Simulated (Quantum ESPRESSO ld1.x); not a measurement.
Results of a calculation; reference values are marked as such.
All-electron atom: Po32+ in [Kr] 4d10 4f6.

Level of theory: Dirac Kohn-Sham, BLYP, spin-unpolarised, spherical densities, point nucleus; open shells are shared between the two j in proportion to 2j + 1 (ld1.x of Quantum ESPRESSO 7.5).

Energy parts (eV):
part                    energy
total                  -591119
kinetic                 697124
electron-nucleus      -1442064
Hartree                 163694
exchange-correlation     -9874

Orbitals (lengths in bohr, moments of r in powers of bohr; <r^-3> diverges for s and p1/2; r(max) is where P^2 peaks):
orbital	occ.	eigenvalue (eV)	r(max)	<r^-3>	<r^2>
1s1/2	2	-94261.3	0.0094	-	0.0003352
2s1/2	2	-17926.5	0.055	-	0.005014
2p1/2	2	-17273.5	0.041	-	0.003516
2p3/2	4	-14815.5	0.048	25480	0.004694
3s1/2	2	-5199.47	0.155	-	0.03227
3p1/2	2	-4906.13	0.146	-	0.02925
3p3/2	4	-4350.16	0.160	6128	0.03540
3d3/2	4	-3874.03	0.125	1077	0.02688
3d5/2	6	-3756.60	0.129	870.1	0.02853
4s1/2	2	-1992.10	0.343	-	0.1433
4p1/2	2	-1863.26	0.340	-	0.1429
4p3/2	4	-1709.53	0.368	1727	0.1669
4d3/2	4	-1501.56	0.354	289.1	0.1635
4d5/2	6	-1471.00	0.362	230.0	0.1706
4f5/2	2.57143	-1207.97	0.306	57.71	0.1523
4f7/2	3.42857	-1199.71	0.309	54.95	0.1552

The highest occupied level is 4f7/2 at -1199.7 eV. Summed over all electrons, <r^2> = 4.422 bohr^2, which gives a Langevin (diamagnetic) susceptibility term of -3.5 x 10^-6 cm^3/mol.

The calculation behind this needed 1.7 s on one thread (processor not recorded).
